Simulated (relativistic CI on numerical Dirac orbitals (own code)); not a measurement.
Line list: Electric-dipole lines, No LXI

Computed by Dirac-Coulomb-Breit CI, orbitals from a KLI potential per configuration, model QED (radiative potential, 1s self-energy scaled to tabulated hydrogen-like ionisation energies), unscaled Slater integrals (own radial code, finite nucleus).

CI space (outside the closed core [Ar] 3d10): 4s2 4p6 4d6, 4s2 4p6 4d5 4f, 4s2 4p5 4d7, 4s2 4p4 4d8, 4s 4p6 4d7, 4s 4p6 4d6 4f, 4p6 4d8, 4s2 4p6 4d5 5s, 4s 4p5 4d8, 4s2 4p6 4d5 5d, 4s2 4p4 4d7 5s, 4s2 4p6 4d4 5s2, 4s2 4p6 4d5 6s, 4s 4p6 4d6 5s, 4p6 4d7 5s, 4s 4p6 4d5 5s2. Levels of other configurations are missing.

| λ vac (nm) | Lower | Upper | A (s⁻¹) | gf | Branching (%) |
| --- | --- | --- | --- | --- | --- |
| 2.5811 | 4s2 4p6 4d6 3F_4 [1] | 4s2 4p5 4d7 5D°_3 [159] | 7.47e+11 | 5.22e-01 | 53.4 |
| 2.5858 | 4s2 4p6 4d6 3P_2 [2] | 4s2 4p6 4d5 4f 3P°_1 [166] | 2.10e+12 | 6.32e-01 | 70.0 |
| 2.5917 | 4s2 4p6 4d6 3P_2 [2] | 4s2 4p6 4d5 4f 3D°_2 [164] | 5.90e+11 | 2.97e-01 | 35.4 |
| 2.5922 | 4s2 4p6 4d6 3F_4 [1] | 4s2 4p6 4d5 4f 3F°_3 [155] | 3.44e+12 | 2.42e+00 | 51.8 |
| 2.6059 | 4s2 4p6 4d6 3F_4 [1] | 4s2 4p6 4d5 4f 3D°_3 [150] | 1.68e+12 | 1.20e+00 | 42.8 |
| 2.6077 | 4s2 4p6 4d6 3P_2 [2] | 4s2 4p6 4d5 4f 3D°_1 [158] | 5.42e+12 | 1.66e+00 | 87.3 |
| 2.6092 | 4s2 4p6 4d6 3F_4 [1] | 4s2 4p5 4d7 5F°_4 [148] | 3.00e+12 | 2.76e+00 | 85.9 |
| 2.6098 | 4s2 4p6 4d6 3P_0 [3] | 4s2 4p6 4d5 4f 3D°_1 [177] | 2.26e+12 | 6.92e-01 | 66.0 |
| 2.6161 | 4s2 4p6 4d6 3P_2 [2] | 4s2 4p6 4d5 4f 3P°_1 [156] | 2.27e+12 | 6.99e-01 | 84.7 |
| 2.6165 | 4s2 4p6 4d6 3F_4 [1] | 4s2 4p5 4d7 3F°_4 [145] | 5.25e+12 | 4.85e+00 | 97.6 |
| 2.6176 | 4s2 4p6 4d6 3P_0 [3] | 4s2 4p6 4d5 4f 3D°_1 [174] | 6.61e+12 | 2.04e+00 | 85.3 |
| 2.6180 | 4s2 4p6 4d6 3P_2 [2] | 4s2 4p6 4d5 4f 3F°_3 [155] | 3.12e+12 | 2.24e+00 | 46.9 |
| 2.6230 | 4s2 4p6 4d6 3F_4 [1] | 4s2 4p6 4d5 4f 3G°_5 [144] | 7.37e+11 | 8.36e-01 | 51.6 |
| 2.6236 | 4s2 4p6 4d6 3P_2 [2] | 4s2 4p6 4d5 4f 3D°_2 [152] | 2.35e+12 | 1.21e+00 | 90.1 |
| 2.6237 | 4s2 4p6 4d6 3F_4 [1] | 4s2 4p6 4d5 4f 3F°_4 [143] | 2.14e+12 | 1.98e+00 | 93.7 |
| 2.6242 | 4s2 4p6 4d6 3F_4 [1] | 4s2 4p6 4d5 4f 3D°_3 [142] | 4.67e+12 | 3.38e+00 | 55.1 |
| 2.6286 | 4s2 4p6 4d6 3P_2 [2] | 4s2 4p6 4d5 4f 3G°_3 [151] | 4.20e+11 | 3.05e-01 | 42.8 |
| 2.6319 | 4s2 4p6 4d6 3P_2 [2] | 4s2 4p6 4d5 4f 3D°_3 [150] | 2.01e+12 | 1.46e+00 | 51.3 |
| 2.6364 | 4s2 4p6 4d6 3P_2 [2] | 4s2 4p6 4d5 4f 3D°_2 [147] | 5.18e+12 | 2.70e+00 | 98.5 |
| 2.6506 | 4s2 4p6 4d6 3P_2 [2] | 4s2 4p6 4d5 4f 3D°_3 [142] | 3.79e+12 | 2.80e+00 | 44.7 |
| 2.6522 | 4s2 4p6 4d6 3F_4 [1] | 4s2 4p6 4d5 4f 3F°_4 [136] | 2.93e+11 | 2.78e-01 | 39.5 |
| 2.6574 | 4s2 4p6 4d6 3F_4 [1] | 4s2 4p6 4d5 4f 3G°_5 [133] | 6.68e+12 | 7.78e+00 | 99.6 |
| 2.6677 | 4s2 4p6 4d6 3F_4 [1] | 4s2 4p6 4d5 4f 3G°_5 [131] | 5.72e+11 | 6.72e-01 | 77.6 |
| 2.6870 | 4s2 4p6 4d6 3F_4 [1] | 4s2 4p6 4d5 4f 3G°_5 [128] | 2.84e+11 | 3.38e-01 | 80.1 |
| 3.1173 | 4s2 4p6 4d6 3G_5 [7] | 4s2 4p5 4d7 3G°_4 [181] | 5.89e+11 | 7.72e-01 | 65.7 |
| 3.1281 | 4s2 4p6 4d6 3H_6 [8] | 4s2 4p5 4d7 3G°_5 [180] | 9.01e+11 | 1.45e+00 | 91.2 |
| 3.1629 | 4s2 4p6 4d6 3F_4 [1] | 4s2 4p5 4d7 3D°_3 [55] | 5.26e+11 | 5.52e-01 | 85.6 |
| 3.1788 | 4s2 4p6 4d6 5D_3 [4] | 4s2 4p5 4d7 5D°_2 [162] | 6.24e+11 | 4.73e-01 | 67.5 |
| 3.1823 | 4s2 4p6 4d6 3H_6 [8] | 4s2 4p5 4d7 3H°_6 [172] | 8.15e+11 | 1.61e+00 | 96.0 |
| 3.1846 | 4s2 4p6 4d6 3F_4 [1] | 4s2 4p5 4d7 3F°_4 [52] | 4.42e+11 | 6.04e-01 | 92.3 |
| 3.1916 | 4s2 4p6 4d6 5D_3 [4] | 4s2 4p5 4d7 5D°_3 [159] | 5.34e+11 | 5.70e-01 | 38.1 |
| 3.1925 | 4s2 4p6 4d6 5D_1 [6] | 4s2 4p6 4d5 4f 3D°_2 [164] | 6.20e+11 | 4.74e-01 | 37.2 |
| 3.1982 | 4s2 4p6 4d6 3G_5 [7] | 4s2 4p5 4d7 3H°_5 [169] | 7.51e+11 | 1.27e+00 | 82.7 |
| 3.2018 | 4s2 4p6 4d6 5D_4 [5] | 4s2 4p6 4d5 4f 3F°_4 [157] | 6.90e+11 | 9.54e-01 | 65.2 |
| 3.2132 | 4s2 4p6 4d6 3P_2 [2] | 4s2 4p5 4d7 3P°_2 [54] | 5.71e+11 | 4.42e-01 | 94.8 |
| 3.2348 | 4s2 4p6 4d6 5D_3 [4] | 4s2 4p5 4d7 5F°_4 [148] | 3.89e+11 | 5.50e-01 | 11.1 |
| 3.2606 | 4s2 4p6 4d6 5D_4 [5] | 4s2 4p6 4d5 4f 3G°_5 [144] | 6.23e+11 | 1.09e+00 | 43.7 |
| 3.2624 | 4s2 4p6 4d6 3D_3 [10] | 4s2 4p5 4d7 3F°_4 [165] | 5.20e+11 | 7.47e-01 | 72.0 |
| 3.2696 | 4s2 4p6 4d6 3F_4 [1] | 4s2 4p5 4d7 3G°_5 [49] | 5.83e+11 | 1.03e+00 | 96.4 |
| 3.2761 | 4s2 4p6 4d6 1G_4 [13] | 4s2 4p5 4d7 3G°_5 [175] | 4.87e+11 | 8.62e-01 | 76.3 |
| 3.2932 | 4s2 4p6 4d6 3G_5 [7] | 4s2 4p5 4d7 3H°_6 [146] | 6.76e+11 | 1.43e+00 | 98.7 |
| 3.3010 | 4s2 4p6 4d6 5D_3 [4] | 4s2 4p6 4d5 4f 3F°_4 [136] | 3.22e+11 | 4.73e-01 | 43.4 |
| 3.3107 | 4s2 4p6 4d6 3P_2 [2] | 4s2 4p5 4d7 3D°_3 [48] | 3.18e+11 | 3.66e-01 | 88.9 |
| 3.3613 | 4s2 4p6 4d6 3H_6 [8] | 4s2 4p6 4d5 4f 3I°_7 [135] | 6.57e+11 | 1.67e+00 | 99.9 |
| 3.4261 | 4s2 4p6 4d6 3F_4 [1] | 4s2 4p5 4d7 3G°_5 [43] | 1.73e+11 | 3.36e-01 | 95.1 |

Terms are leading LS components. Brackets give the number of a level in order of energy, since labels repeat. The list gives strong lines, with weight on those to low levels, without lines whose two gauges differ by over a factor of 2.5, among the lowest 200 of 2774 levels, so that lines to higher ones, which can be the strongest, are missing. Levels whose partners in the same complex of configurations lie outside the list can be far off, and so can their lines. Rates are taken at the computed energies, electric ones in the length gauge.

At this charge energies of transitions that change n are usually good to better than 1 %, and those within a shell (Δn = 0) to a few per cent.

LS names give the leading component of a level, which can be under half, so a name can repeat, a term be missing and a line seem to break the LS rules.

Time and hardware: the calculation behind this needed 1.8 s of wall time on one thread (processor not recorded).
